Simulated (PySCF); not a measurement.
**CH4Si3 (charge 0, multiplicity 1)**

These are B3LYP-D3(BJ)/def2-TZVP (PySCF) values and carry that method's errors. In this run the bonds changed from the drawn structure [SiH2]=C1[SiH]=[SiH]1.

| Quantity | Value |
|---|---|
| HOMO | -6.32 eV |
| dipole moment | 0.37 D |
| LUMO | -2.97 eV |
| HOMO–LUMO gap | 3.35 eV |
| total energy | -24734.34 eV |
| cost | about 40 core-seconds (a rough figure) |

Bond lengths (Å): Si1–C2 2.001, Si1–Si3 2.393, Si1–Si4 2.395, Si1–H5 1.473, Si1–H6 1.473, C2–Si3 1.756, C2–Si4 1.757, Si3–H7 1.502, Si4–H8 1.502. Angles (°): C2–Si1–Si3 46.0, C2–Si1–Si4 46.0, C2–Si1–H5 122.7, C2–Si1–H6 122.7, Si3–Si1–Si4 92.1, Si3–Si1–H5 115.7, Si3–Si1–H6 108.5, Si4–Si1–H5 108.5, Si4–Si1–H6 115.6, H5–Si1–H6 114.6, Si1–C2–Si3 78.8, Si1–C2–Si4 78.9, Si3–C2–Si4 157.7, Si1–Si3–C2 55.1, Si1–Si3–H7 123.4, C2–Si3–H7 108.5, Si1–Si4–C2 55.1, Si1–Si4–H8 123.2, C2–Si4–H8 108.4.
